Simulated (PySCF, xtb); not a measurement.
Al(H)2(F)(NH3) (AlFH5N), SMILES N.[F][AlH2] (of its parts, which are bonded in the computed structure), neutral, multiplicity 1.

Harmonic wavenumbers (cm⁻¹) from GFN2-xTB (xtb) at its own minimum, in rising order: 95, 134, 233, 353, 372, 420, 501, 653, 715, 839, 1214, 1483, 1486, 1779, 1799, 3361, 3363, 3412.

Q: What does B3LYP-D3(BJ)/def2-TZVP run with PySCF 2.14.0 give at its own minimum? (The exact figures need the calculation; the answer reports its results.)

A: 69, 170, 378, 418, 548, 605, 724, 725, 754, 823, 1260, 1650, 1657, 1889, 1901, 3448, 3552, 3559. Paired by order, the mean absolute difference is 111 cm⁻¹ and the zero-point energies are 31.8 and 34.5 kcal/mol.
